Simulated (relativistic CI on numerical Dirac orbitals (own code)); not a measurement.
Inner-shell lines of Ds⁸⁸⁺

Method of calculation: Dirac-Coulomb-Breit CI, separate exchange-only KLI orbitals for each configuration, a model potential for QED, unscaled Slater integrals (own radial code, finite nucleus).

Configuration list (outside the closed core 2s2 2p6 3s2 3p6): 1s²3d⁴, 1s3d⁴4p. Levels of other configurations are missing.

The table holds the strongest lines. The upper levels have an inner-shell vacancy. Auger decay, open to those above the ionisation limit, is not computed, and radiative decays to configurations outside the model are missing too. Absolute energies can be off by a few tenths of a per cent, so close lines can change order. LS names give the leading component, which can be well under half, for lower levels too. Brackets number the levels in order of energy.

| λ (Å) | Upper | Lower | A (s⁻¹) | gA (s⁻¹) |
| --- | --- | --- | --- | --- |
| 0.0684261 | 1s3d⁴4p ³I°7 [59] | 1s²3d⁴ ¹I6 [11] | 3.42e+15 | 5.13e+16 |
| 0.0684254 | 1s3d⁴4p ³H°6 [57] | 1s²3d⁴ ³H5 [10] | 3.02e+15 | 3.92e+16 |
| 0.0684179 | 1s3d⁴4p ³I°7 [109] | 1s²3d⁴ ³H6 [22] | 3.42e+15 | 5.13e+16 |
| 0.0680492 | 1s3d⁴4p ³D°2 [136] | 1s²3d⁴ ⁵D1 [2] | 8.12e+15 | 4.06e+16 |
| 0.0680479 | 1s3d⁴4p ³G°5 [156] | 1s²3d⁴ ¹G4 [3] | 4.23e+15 | 4.65e+16 |
| 0.0680476 | 1s3d⁴4p ³F°3 [177] | 1s²3d⁴ ³F3 [5] | 6.97e+15 | 4.88e+16 |
| 0.0680473 | 1s3d⁴4p ³F°3 [172] | 1s²3d⁴ ¹D2 [4] | 6.00e+15 | 4.20e+16 |
| 0.0680469 | 1s3d⁴4p ³G°4 [179] | 1s²3d⁴ ³F3 [5] | 7.09e+15 | 6.38e+16 |
| 0.0680428 | 1s3d⁴4p ⁵D°3 [202] | 1s²3d⁴ ⁵D2 [6] | 6.25e+15 | 4.37e+16 |
| 0.0680417 | 1s3d⁴4p ⁵F°4 [220] | 1s²3d⁴ ⁵D3 [9] | 7.29e+15 | 6.56e+16 |
| 0.0680416 | 1s3d⁴4p ³G°5 [213] | 1s²3d⁴ ³H4 [8] | 4.36e+15 | 4.80e+16 |
| 0.0680411 | 1s3d⁴4p ³F°4 [277] | 1s²3d⁴ ³F4 [17] | 6.96e+15 | 6.26e+16 |
| 0.0680404 | 1s3d⁴4p ¹F°3 [287] | 1s²3d⁴ ¹D2 [18] | 7.72e+15 | 5.41e+16 |
| 0.0680404 | 1s3d⁴4p ³G°5 [278] | 1s²3d⁴ ³F4 [17] | 7.60e+15 | 8.37e+16 |
| 0.0680399 | 1s3d⁴4p ³D°3 [279] | 1s²3d⁴ ³F4 [17] | 6.79e+15 | 4.76e+16 |
| 0.0680399 | 1s3d⁴4p ³G°3 [275] | 1s²3d⁴ ³F2 [16] | 6.93e+15 | 4.85e+16 |
| 0.0680398 | 1s3d⁴4p ³H°5 [255] | 1s²3d⁴ ³G4 [14] | 7.27e+15 | 8.00e+16 |
| 0.0680398 | 1s3d⁴4p ¹I°6 [233] | 1s²3d⁴ ¹I6 [11] | 5.12e+15 | 6.66e+16 |
| 0.0680398 | 1s3d⁴4p ³H°6 [228] | 1s²3d⁴ ³H5 [10] | 5.50e+15 | 7.15e+16 |
| 0.0680393 | 1s3d⁴4p ¹K°7 [236] | 1s²3d⁴ ¹I6 [11] | 7.11e+15 | 1.07e+17 |
| 0.0680367 | 1s3d⁴4p ³F°4 [312] | 1s²3d⁴ ³G5 [23] | 4.41e+15 | 3.96e+16 |
| 0.0680357 | 1s3d⁴4p ⁵F°4 [307] | 1s²3d⁴ ⁵D3 [21] | 7.03e+15 | 6.33e+16 |
| 0.0680353 | 1s3d⁴4p ⁵F°5 [303] | 1s²3d⁴ ⁵D4 [20] | 6.78e+15 | 7.46e+16 |
| 0.0680352 | 1s3d⁴4p ³H°6 [315] | 1s²3d⁴ ³H6 [22] | 3.41e+15 | 4.44e+16 |
| 0.0680337 | 1s3d⁴4p ³G°5 [321] | 1s²3d⁴ ³G5 [23] | 3.49e+15 | 3.84e+16 |
| 0.0680335 | 1s3d⁴4p ¹F°3 [372] | 1s²3d⁴ ¹D2 [31] | 6.64e+15 | 4.65e+16 |
| 0.0680335 | 1s3d⁴4p ³G°3 [340] | 1s²3d⁴ ³F2 [25] | 5.79e+15 | 4.05e+16 |
| 0.0680335 | 1s3d⁴4p ³F°4 [343] | 1s²3d⁴ ³D3 [26] | 6.73e+15 | 6.06e+16 |
| 0.068033 | 1s3d⁴4p ³H°6 [324] | 1s²3d⁴ ³G5 [23] | 4.66e+15 | 6.06e+16 |
| 0.0680327 | 1s3d⁴4p ³I°7 [322] | 1s²3d⁴ ³H6 [22] | 7.25e+15 | 1.09e+17 |
| 0.0680325 | 1s3d⁴4p ¹H°5 [366] | 1s²3d⁴ ¹G4 [28] | 7.38e+15 | 8.12e+16 |
| 0.068031 | 1s3d⁴4p ³G°4 [374] | 1s²3d⁴ ³F3 [29] | 5.06e+15 | 4.56e+16 |
| 0.0680284 | 1s3d⁴4p ³G°5 [381] | 1s²3d⁴ ³F4 [32] | 8.30e+15 | 9.13e+16 |
| 0.0680267 | 1s3d⁴4p ³D°3 [391] | 1s²3d⁴ ³P2 [33] | 7.14e+15 | 5.00e+16 |
| 0.0680267 | 1s3d⁴4p ³F°4 [384] | 1s²3d⁴ ³F4 [32] | 6.24e+15 | 5.61e+16 |

Run time: the run behind this took 0.77 s (wall time) on one thread (processor not recorded).
